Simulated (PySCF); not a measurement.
Isomers of C10H16, mass 136.125 u with the commonest isotopes. Method: PBE0/pcSseg-1 in PySCF (dipole) on a GFN2-xTB geometry, gas phase. One conformer each, none proved a minimum here; rigid rotors.

Question: Order these by rotational constant A, smallest first.
A. `C12CC3CC(CC(C3)C1)C2` (adamantane)
B. `[CH2:1]=[CH:2][C@:3]12[CH2:4][CH2:5][C@:6]([CH2:7][CH3:8])([CH2:9]1)[CH2:10]2` with C1–C2–C3–C4 -116°, C5–C6–C7–C8 67°
C. `[CH3:1][CH2:2]/[C:3]1=[CH:4]/[CH2:5][CH2:6]/[CH:7]=[CH:8]\[CH2:9][CH2:10]1` with C1–C2–C3–C4 -109°, C3–C4–C5–C6 -74°, C4–C5–C6–C7 103°, C5–C6–C7–C8 -73°, C7–C8–C9–C10 74°
D. `[CH2:1]1[CH2:2][CH:3]([C@:4]23[CH2:5][CH2:6][C@H:7]([CH2:8]2)[CH2:9]3)[CH2:10]1` with C2–C3–C4–C5 69°, C10–C1–C2–C3 -10°, C1–C2–C3–C4 132°, C3–C4–C5–C6 179°, C4–C5–C6–C7 0°
E. `[CH2:1]=[C:2]1[CH2:3][CH2:4][CH2:5][C@@H:6]1[CH:7]1[CH2:8][CH2:9][CH2:10]1` with C5–C6–C7–C8 67°, C1–C2–C3–C4 -174°, C2–C3–C4–C5 -27°, C3–C4–C5–C6 37°, C4–C5–C6–C7 86°
F. `[CH:1]#[C:2][CH2:3][C@H:4]([CH3:5])[CH2:6]/[C:7]([CH3:8])=[CH:9]\[CH3:10]` with C2–C3–C4–C5 63°, C3–C4–C6–C7 -176°, C4–C6–C7–C8 79°
G. `[CH2:1]=[C:2]([CH3:3])[C@H:4]1[C@@H:5]2[CH2:6][CH2:7][CH2:8][CH2:9][C@H:10]12` with C1–C2–C4–C5 -36°, C2–C4–C5–C6 -139°, C4–C5–C6–C7 -55°, C5–C6–C7–C8 -49°, C6–C7–C8–C9 68°

Answer: A (1709 MHz), F (1873 MHz), C (2124 MHz), E (2296 MHz), G (2675 MHz), B (2748 MHz), D (3111 MHz).

Question: Order these by rotational constant B, largest first.
A. `[CH2:1]1[CH2:2][C@@H:3]2[CH2:4][C@H:5]([CH2:6]1)[C@H:7]2[CH:8]1[CH2:9][CH2:10]1` with C5–C7–C8–C9 -96°
B. `[CH2:1]=[CH:2][C@:3]12[CH2:4][CH2:5][C@:6]([CH2:7][CH3:8])([CH2:9]1)[CH2:10]2` with C1–C2–C3–C4 -116°, C5–C6–C7–C8 67°
C. adamantane, `C1C2CC3CC1CC(C2)C3`
D. `[CH2:1]=[C:2]([CH3:3])[C@H:4]1[C@@H:5]2[CH2:6][CH2:7][CH2:8][CH2:9][C@H:10]12` with C1–C2–C4–C5 -36°, C2–C4–C5–C6 -139°, C4–C5–C6–C7 -55°, C5–C6–C7–C8 -49°, C6–C7–C8–C9 68°
E. `[CH2:1]1[CH2:2][CH:3]([C@:4]23[CH2:5][CH2:6][C@H:7]([CH2:8]2)[CH2:9]3)[CH2:10]1` with C2–C3–C4–C5 69°, C10–C1–C2–C3 -10°, C1–C2–C3–C4 132°, C3–C4–C5–C6 179°, C4–C5–C6–C7 0°
F. `[CH2:1]=[C:2]1[CH2:3][CH2:4][CH2:5][C@@H:6]1[CH:7]1[CH2:8][CH2:9][CH2:10]1` with C5–C6–C7–C8 67°, C1–C2–C3–C4 -174°, C2–C3–C4–C5 -27°, C3–C4–C5–C6 37°, C4–C5–C6–C7 86°
G. `[CH:1]#[C:2][CH2:3][C@H:4]([CH3:5])[CH2:6]/[C:7]([CH3:8])=[CH:9]\[CH3:10]` with C2–C3–C4–C5 63°, C3–C4–C6–C7 -176°, C4–C6–C7–C8 79°

Answer: C (1709 MHz), F (992.5 MHz), E (931.6 MHz), A (900.6 MHz), B (882.5 MHz), G (815.9 MHz), D (797.8 MHz).

Question: Order these by out-of-plane moment Σ m c² = (Ia + Ib − Ic)/2, smallest first.
A. `[CH3:1][CH2:2]/[C:3]1=[CH:4]/[CH2:5][CH2:6]/[CH:7]=[CH:8]\[CH2:9][CH2:10]1` with C1–C2–C3–C4 -109°, C3–C4–C5–C6 -74°, C4–C5–C6–C7 103°, C5–C6–C7–C8 -73°, C7–C8–C9–C10 74°
B. `[CH2:1]1[CH2:2][CH:3]([C@:4]23[CH2:5][CH2:6][C@H:7]([CH2:8]2)[CH2:9]3)[CH2:10]1` with C2–C3–C4–C5 69°, C10–C1–C2–C3 -10°, C1–C2–C3–C4 132°, C3–C4–C5–C6 179°, C4–C5–C6–C7 0°
C. `[CH2:1]=[C:2]1[CH2:3][CH2:4][CH2:5][C@@H:6]1[CH:7]1[CH2:8][CH2:9][CH2:10]1` with C5–C6–C7–C8 67°, C1–C2–C3–C4 -174°, C2–C3–C4–C5 -27°, C3–C4–C5–C6 37°, C4–C5–C6–C7 86°
D. `[CH2:1]=[C:2]([CH3:3])[C@H:4]1[C@@H:5]2[CH2:6][CH2:7][CH2:8][CH2:9][C@H:10]12` with C1–C2–C4–C5 -36°, C2–C4–C5–C6 -139°, C4–C5–C6–C7 -55°, C5–C6–C7–C8 -49°, C6–C7–C8–C9 68°
E. `[CH2:1]=[CH:2][C@:3]12[CH2:4][CH2:5][C@:6]([CH2:7][CH3:8])([CH2:9]1)[CH2:10]2` with C1–C2–C3–C4 -116°, C5–C6–C7–C8 67°
F. adamantane (`C1C2CC3CC1CC(C2)C3`)
G. `[CH:1]#[C:2][CH2:3][C@H:4]([CH3:5])[CH2:6]/[C:7]([CH3:8])=[CH:9]\[CH3:10]` with C2–C3–C4–C5 63°, C3–C4–C6–C7 -176°, C4–C6–C7–C8 79°
H. `[CH2:1]1[CH2:2][C@@H:3]2[CH2:4][C@H:5]([CH2:6]1)[C@H:7]2[CH:8]1[CH2:9][CH2:10]1` with C5–C7–C8–C9 -96°

Answer: C (37.53 u·Å²), A (53.77 u·Å²), B (58.42 u·Å²), E (66.46 u·Å²), H (73.14 u·Å²), G (77.90 u·Å²), D (81.81 u·Å²), F (147.82 u·Å²).

```csv
SMILES,point group,Ia (u·Å²),Ib (u·Å²),Ic (u·Å²),κ,μa (D),μb (D),μc (D)
C=C[C@]12CC[C@](CC)(C1)C2,C1,183.94,572.65,623.67,-0.93,0.44,0.15,0.11
C1C2CC3CC1CC(C2)C3,Td,295.67,295.69,295.73,–,0.00,0.00,0.00
C#CC[C@H](C)C/C(C)=C\C,C1,269.84,619.42,733.45,-0.79,0.31,0.48,0.25
C1C[C@@H]2C[C@H](C1)[C@H]2C1CC1,Cs,180.51,561.16,595.39,-0.95,0.13,0.00,0.05
C=C1CCC[C@@H]1C1CCC1,C1,220.07,509.17,654.20,-0.71,0.05,0.51,0.14
C=C(C)[C@H]1[C@@H]2CCCC[C@@H]21,C1,188.96,633.46,658.80,-0.97,0.71,0.13,0.43
C1CC([C@]23CC[C@H](C2)C3)C1,C1,162.46,542.50,588.12,-0.94,0.01,0.01,0.07
CC/C1=C/CC/C=C\CC1,C1,237.92,509.36,639.73,-0.70,0.25,0.07,0.01
```

Run times: 8 timed runs behind this (PBE0/pcSseg-1 NMR shielding; inputs of 26 atoms) took 51 s to 2.2 min of wall time each (median 80 s), on one thread of Arm Neoverse N1 or Arm Neoverse V2 (where recorded). Some hosts were shared with other jobs.
